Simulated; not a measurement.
# Molecular dynamics of H4C33

Input:

```yaml
accuracy: low
crystal:
  lattice:
    - [9.864, 0.0, 0.0]
    - [-4.932, 8.542475, 0.0]
    - [0.0, 0.0, 12.0]
  atoms:
    - { symbol: C, position: [0.00086664, -0.00054412, 0.06513073] }
    - { symbol: C, position: [0.16754121, 0.08281673, 0.06541313] }
    - { symbol: C, position: [0.00088533, 0.24948047, 0.06557279] }
    - { symbol: C, position: [0.16755907, 0.3328248, 0.06558457] }
    - { symbol: C, position: [0.00085923, 0.4994791, 0.06520227] }
    - { symbol: C, position: [0.16753076, 0.58281466, 0.06543643] }
    - { symbol: C, position: [0.00088213, 0.74949185, 0.06456735] }
    - { symbol: C, position: [0.16753645, 0.83282695, 0.06515693] }
    - { symbol: C, position: [0.25088415, -0.0005038, 0.06541254] }
    - { symbol: C, position: [0.41754837, 0.08282278, 0.0655587] }
    - { symbol: C, position: [0.25089961, 0.24949162, 0.06557022] }
    - { symbol: C, position: [0.41758001, 0.33285578, 0.06543166] }
    - { symbol: C, position: [0.25088468, 0.49949595, 0.06556853] }
    - { symbol: C, position: [0.41755661, 0.5828178, 0.06541007] }
    - { symbol: C, position: [0.25086515, 0.74948608, 0.06542844] }
    - { symbol: C, position: [0.41753628, 0.83280228, 0.06555709] }
    - { symbol: C, position: [0.5008692, -0.00052721, 0.06558042] }
    - { symbol: C, position: [0.66753996, 0.08280374, 0.06556932] }
    - { symbol: C, position: [0.50088666, 0.24949165, 0.06543746] }
    - { symbol: C, position: [0.66755435, 0.33281714, 0.06519663] }
    - { symbol: C, position: [0.50094772, 0.49953254, 0.0651252] }
    - { symbol: C, position: [0.66760196, 0.58284299, 0.0645225] }
    - { symbol: C, position: [0.50088374, 0.74947953, 0.06540285] }
    - { symbol: C, position: [0.66755357, 0.83280363, 0.0651028] }
    - { symbol: C, position: [0.75087978, -0.0005291, 0.06542076] }
    - { symbol: C, position: [0.91755011, 0.08280848, 0.06542488] }
    - { symbol: C, position: [0.75088042, 0.2494727, 0.06544704] }
    - { symbol: C, position: [0.91754618, 0.33280819, 0.06544538] }
    - { symbol: C, position: [0.75088658, 0.49947552, 0.0645915] }
    - { symbol: C, position: [0.91754452, 0.58282652, 0.06463201] }
    - { symbol: C, position: [0.75089209, 0.74949445, 0.06444495] }
    - { symbol: C, position: [0.91753992, 0.83280471, 0.06450369] }
    - { symbol: C, position: [0.81831409, 0.68084791, 0.35103444] }
    - { symbol: H, position: [0.70206889, 0.59116365, 0.32261671] }
    - { symbol: H, position: [0.90704657, 0.65909349, 0.31382778] }
    - { symbol: H, position: [0.8397239, 0.79640249, 0.32518193] }
    - { symbol: H, position: [0.82442972, 0.67675556, 0.44198922] }
basis:
  ecutwfc: 420.0
kpoints:
  mp_grid: { grid: [1, 1, 1] }
hamiltonian:
  xc: pbe
  dispersion: d3bj
scf:
  occupations: { method: fermi_dirac, width: 0.05 }
  lower_state_search: "off"
md:
  timestep: 0.5
  n_steps: 160
  ensemble: nvt_langevin
  temperature: 300.0
  initial_velocities: maxwell_boltzmann
  seed: 59896
  friction: 0.01
```

Command:

```bash
$ dft run input.yaml --threads 1 --pin off --max-ram 3072MiB --backend cpu --events-out ev --progress --plain --runs-dir out
```

It starts from a relaxed structure.

Output, in part (step lines):

```
md step     0: t =     0.00 fs  T =   291.9 K  F+E_penalty+E_count = -8349.40209954 eV  E_kin = 1.396008 eV  (8 SCF iters)
md step     1: t =     0.50 fs  T =   289.2 K  F+E_penalty+E_count = -8349.38528945 eV  E_kin = 1.383186 eV  (7 SCF iters)
md step     2: t =     1.00 fs  T =   275.7 K  F+E_penalty+E_count = -8349.33852934 eV  E_kin = 1.318358 eV  (7 SCF iters)
md step     3: t =     1.50 fs  T =   259.1 K  F+E_penalty+E_count = -8349.26875686 eV  E_kin = 1.239287 eV  (7 SCF iters)
md step     4: t =     2.00 fs  T =   250.8 K  F+E_penalty+E_count = -8349.18433118 eV  E_kin = 1.199544 eV  (7 SCF iters)
md step     5: t =     2.50 fs  T =   248.6 K  F+E_penalty+E_count = -8349.09007785 eV  E_kin = 1.189067 eV  (4 SCF iters)
md step     6: t =     3.00 fs  T =   241.2 K  F+E_penalty+E_count = -8348.99171362 eV  E_kin = 1.153560 eV  (4 SCF iters)
md step     7: t =     3.50 fs  T =   221.3 K  F+E_penalty+E_count = -8348.89647822 eV  E_kin = 1.058599 eV  (4 SCF iters)
[... lines left out ...]
```

The steps, from the saved trajectory:

```csv
time (fs),T (K),potential energy less start (eV)
0.0,292,0.000
2.5,249,0.312
5.0,173,0.735
7.5,120,0.984
10.0,177,0.816
12.5,182,0.744
15.0,161,0.827
17.5,159,0.910
20.0,171,0.848
22.5,208,0.685
25.0,203,0.714
27.5,178,0.883
30.0,168,0.980
32.5,214,0.838
35.0,234,0.759
37.5,231,0.810
40.0,206,0.984
42.5,212,0.973
45.0,226,0.961
47.5,231,0.913
50.0,219,0.977
52.5,207,1.065
55.0,193,1.153
57.5,200,1.170
60.0,211,1.058
62.5,261,0.957
65.0,261,0.927
67.5,239,1.026
70.0,249,1.026
72.5,226,1.045
75.0,241,0.965
77.5,243,0.953
80.0,264,0.901
```

All steps were run. The mean temperature of the second half is 24 % below the set value. A run of 0.08 ps of so small a system gives no equilibrium averages. Limits of this set-up: coarse k mesh, slab without dipole correction, low accuracy level.

Mean squared displacements from the first frame to the last, about the centre of mass: C 0.01 Å², H 1.61 Å².

Last frame:

```xyz
37
Lattice="9.8640 0.0000 0.0000 -4.9320 8.5425 0.0000 0.0000 0.0000 12.0000" Properties=species:S:1:pos:R:3
C -0.009 0.038 0.814
C 1.196 0.691 0.772
C -1.266 2.120 0.819
C -0.038 2.823 0.850
C -2.450 4.261 0.721
C -1.256 4.992 0.836
C -3.664 6.403 0.792
C -2.446 7.134 0.873
C 2.470 0.032 0.819
C 3.697 0.723 0.943
C 1.208 2.137 0.834
C 2.454 2.859 0.815
C -0.008 4.273 0.864
C 1.228 4.970 0.812
C -1.240 6.416 0.906
C -0.018 7.131 0.884
C 4.954 0.025 0.863
C 6.136 0.772 0.737
C 3.696 2.150 0.864
C 4.933 2.883 0.822
C 2.482 4.285 0.722
C 3.698 5.002 0.738
C 1.229 6.425 0.890
C 2.465 7.102 0.760
C 7.367 0.008 0.666
C 8.588 0.710 0.774
C 6.177 2.153 0.763
C 7.379 2.865 0.732
C 4.934 4.296 0.794
C 6.199 4.978 0.718
C 3.715 6.415 0.812
C 4.939 7.114 0.804
C 4.217 5.711 4.228
H 3.461 6.201 3.627
H 5.209 5.742 3.731
H 4.311 6.353 5.151
H 3.900 4.671 4.381
```

Time of the run: 16 min on 1 thread of Arm Neoverse V1, with other jobs on the host, peak memory 0.78 GiB.
